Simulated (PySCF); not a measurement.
Compound: C5H7O2S (doublet state).
Geometry (GFN2-xTB, Å), atoms numbered from 1 in this order:
```
atom  x, y, z in Å
C1    -2.444    0.688   -0.467
C2    -1.859   -0.149    0.324
C3    -0.831   -1.173   -0.067
S4     0.743   -0.727    0.759
O5     1.767   -1.604    0.257
O6     0.516   -0.685    2.177
C7     1.071    0.945    0.185
C8     2.005    1.146   -0.716
H9    -2.478    0.954   -1.497
H10   -2.059   -0.149    1.390
H11   -1.089   -2.164    0.300
H12   -0.631   -1.196   -1.134
H13    0.466    1.698    0.657
H14    2.261    2.123   -1.093
H15    2.558    0.302   -1.098
```

The hyperfine couplings belong to this conformer and change with its torsions.

As a line formula: `C(S(C/C=[C]\[H])(=O)=O)=C` [radical].

Theory: PySCF 2.14.0, UKS B3LYP, pcH-1 on C H O S, non-relativistic, mean-field spin-orbit, GIAO. Isolated species at its GFN2-xTB geometry (one conformer only). A GFN2-xTB geometry isn't a minimum of the functional, and hyperfine couplings can be far from their values at a DFT geometry. No stability test was run, so a lower SCF solution isn't excluded.

(1) Where do the isotropic ENDOR lines of H10, H9 and H11/H12 fall at 3342.2 mT, to first order?

(2) Which pairs are centred on the nuclear Larmor frequency, and which on half the coupling?

(3) At what field would the lower line of H9 fall to zero frequency?

Answers

(1) ν± = |νn ± a/2|, one line for each electron-spin manifold; νn = |g_N| × 7.62259 MHz/T × B.

```json
{"nuclei": "H10", "isotope": "1H", "g_N": "5.5857", "νn (MHz)": "142.30", "a_iso (MHz)": "118.75", "lower line (MHz)": "82.93", "upper line (MHz)": "201.68"}
{"nuclei": "H9", "isotope": "1H", "g_N": "5.5857", "νn (MHz)": "142.30", "a_iso (MHz)": "32.87", "lower line (MHz)": "125.87", "upper line (MHz)": "158.74"}
{"nuclei": "H11/H12", "isotope": "1H", "g_N": "5.5857", "νn (MHz)": "142.30", "a_iso (MHz)": "-5.72", "lower line (MHz)": "139.44", "upper line (MHz)": "145.16"}
```

(2) Centred on νn, since |a| < 2νn: H10, H9 and H11/H12. No pair has |a| > 2νn.

(3) Where νn = |a|/2, that is B = 16.43 MHz/(5.5857 × 7.62259 MHz/T) = 386 mT, as far as first order holds there.

Means are taken over nuclei equivalent by connectivity, which assumes that they swap fast.

Largest spin populations (Mulliken): C1 (+1.05), C2 (-0.17) and C3 (+0.07). C1 is the only atom above +0.15.

The PySCF run behind this (15 atoms in its input) needed 1.7 min on one thread of Arm Neoverse V1, with a peak memory of 0.97 GiB. The host was shared with other jobs, which can slow a run.
